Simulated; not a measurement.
Results of a calculation; reference values are marked as such.
All-electron atom: Bh13+ in [Rn] 5f8. Code: a radial shooting solver on a logarithmic mesh with Libxc functionals. Model: Dirac Kohn-Sham, BLYP, spin-unpolarised, spherical densities, point nucleus; open shells are shared between the two j in proportion to 2j + 1.

Unscreened Slater integrals over Kohn-Sham orbitals (hartree). Large and small components are both included.

F0(6p3/2,6p3/2): 0.76706
F2(6p3/2,6p3/2): 0.42362
F0(6p3/2,5f7/2): 0.88917
F2(6p3/2,5f7/2): 0.36881
G2(6p3/2,5f7/2): 0.15980
G4(6p3/2,5f7/2): 0.13391
F0(6p3/2,5f5/2): 0.89260
F2(6p3/2,5f5/2): 0.36466
G2(6p3/2,5f5/2): 0.15225
G4(6p3/2,5f5/2): 0.12869
F0(6p3/2,6p1/2): 0.81455
G2(6p3/2,6p1/2): 0.39716
F0(5f7/2,5f7/2): 1.2031
F2(5f7/2,5f7/2): 0.62110
F4(5f7/2,5f7/2): 0.41760
F6(5f7/2,5f7/2): 0.31180
F0(5f7/2,5f5/2): 1.2135
F2(5f7/2,5f5/2): 0.62585
F4(5f7/2,5f5/2): 0.42070
G2(5f7/2,5f5/2): 0.62412
G4(5f7/2,5f5/2): 0.41972
G6(5f7/2,5f5/2): 0.31339
F0(5f7/2,6p1/2): 0.98565
G4(5f7/2,6p1/2): 0.20891
F0(5f5/2,5f5/2): 1.2242
F2(5f5/2,5f5/2): 0.63117
F4(5f5/2,5f5/2): 0.42432
F0(5f5/2,6p1/2): 0.99040
G2(5f5/2,6p1/2): 0.25750
F0(6p1/2,6p1/2): 0.87941

Cost: the calculation behind this took 0.23 s (wall time) on one thread (processor not recorded).
